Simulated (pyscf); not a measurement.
Structures and frequencies: ωB97X-D3(BJ)/def2-SVP in PySCF.

SMILES: [SiH2](F)O[SiH2]CF
```xyz
12

F     -1.4372     1.3885     2.6168
C     -1.2975     0.4829     1.5687
Si     0.5119     0.5254     1.0122
O      0.6961    -0.5336    -0.2683
Si     0.2424    -2.0467    -0.7129
F     -1.2004    -2.3467    -0.0156
H     -1.9818     0.7674     0.7495
H     -1.5969    -0.5235     1.9088
H      1.3910     0.1155     2.1418
H      0.8778     1.8881     0.5509
H      1.1948    -3.0608    -0.2020
H      0.0687    -2.1009    -2.1810
```
Charge 0, spin multiplicity 1.

Q: What is the homolytic dissociation enthalpy (298 K, ωB97M-D3(BJ)/def2-TZVP) of the C–Si bond of F–CH₂–SiH₂–O–SiH₂–F (SMILES FC[SiH2]O[SiH2]F), to •H₂C–F + F–SiH₂–O–SiH₂•?

A: C–Si to •H₂C–F + F–SiH₂–O–SiH₂•: 357.2 kJ/mol. The 7 functionals that were run give +321.1 (r²SCAN) to +359.3 kJ/mol (ωB97X-D3(BJ)). Other isomers of F–SiH₂–O–SiH₂• were not searched in full and may lie lower.
